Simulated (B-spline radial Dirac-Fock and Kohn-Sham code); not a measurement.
# How the levels of protactinium move as electrons are removed

The computed values come from a B-spline atomic structure program: ΔSCF Dirac-Fock with Breit, self-energy and vacuum polarisation, finite nucleus, configuration average. Each ion is free and in its tabulated ground configuration. Correlation energy is missing from these numbers.

Reference: Pa³⁰⁺, [Kr] 4d10 4f14 5s1, with K 113497.0 eV, M1 6228.5 eV, M3 5035.7 eV, N3 1829.2 eV, N4 1570.0 eV, Kα1 (K-L3) 95882.4 eV, Kβ1 (K-M3) 108461.4 eV, Lα1 (L3-M5) 13312.1 eV. Shifts from it, in eV (a dash: the subshell is empty, belongs to an open shell averaged over j, or its hole state is left out as unreliable):

```
  ion   configuration       K      M1      M3      N3      N4    Kα1    Kβ1    Lα1
Pa³¹⁺  [Kr] 4d10 4f14   +52.6   +46.8   +46.7   +43.4   +43.7  +3.29  +5.82  +2.14
Pa³²⁺  [Kr] 4d10 4f13  +122.9  +119.0  +118.5  +103.7  +103.7  +1.82  +4.32  +1.95
Pa³³⁺  [Kr] 4d10 4f12       ?       ?       ?       ?       ?      ?      ?      ?
Pa³⁴⁺  [Kr] 4d10 4f11  +267.8  +267.8  +266.3  +226.8  +226.4  -1.26  +1.51  +1.83
Pa³⁵⁺  [Kr] 4d10 4f10  +342.5  +344.3  +342.3  +289.7  +289.2  -2.88  +0.21  +1.91
Pa³⁶⁺   [Kr] 4d10 4f9  +418.6  +422.3  +419.6  +353.4  +352.8  -4.55  -0.99  +2.09
Pa³⁷⁺   [Kr] 4d10 4f8  +496.2  +501.6  +498.3  +417.9  +417.3  -6.28  -2.11  +2.38
```

**Question.** Give the missing shifts for Pa³³⁺.

**Answer.** K +194.6, M1 +192.7, M3 +191.7, N3 +164.8, N4 +164.6, Kα1 +0.31, Kβ1 +2.88, Lα1 +1.84 (eV).

Over this range K (1s) moves by +496.2 eV and Kα1 by -6.3 eV: a line is a difference of two levels that shift in the same direction.
